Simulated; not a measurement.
Results of a calculation; reference values are marked as such.
Mean orbital radii <r> (bohr) of neutral radium, [Rn] 7s2, of relativity; Dirac values are averaged over j with weights 2j + 1. Spin-unpolarised spherical Kohn-Sham, PBE, point nucleus unless stated (finite: rms radius 5.7211 fm), a radial shooting solver on a logarithmic mesh with Libxc functionals. A level marked "c x" has the speed of light scaled by that factor.

| shell | non-rel. |
|---|---|
| 3p | 0.1711 |
| 3d | 0.1485 |
| 4s | 0.3880 |
| 4p | 0.3885 |
| 4d | 0.3874 |
| 4f | 0.3806 |
| 5s | 0.8206 |
| 5p | 0.8626 |
| 5d | 0.9847 |
| 6s | 1.880 |
| 6p | 2.143 |
| 7s | 5.225 |

Give the values at the level "Dirac, c x 10".

Answer. 
shell  Dirac, c x 10  change of magnitude (%)
3p            0.1709                    -0.06
3d            0.1485                    -0.02
4s            0.3876                    -0.10
4p            0.3883                    -0.05
4d            0.3873                    -0.01
4f            0.3806                    +0.02
5s            0.8199                    -0.10
5p            0.8622                    -0.04
5d            0.9848                    +0.01
6s             1.878                    -0.09
6p             2.143                    -0.02
7s             5.221                    -0.07

Of two timed runs behind this, the shorter took 0.1 s of wall time and the longer 0.15 s, on one thread (processor not recorded).
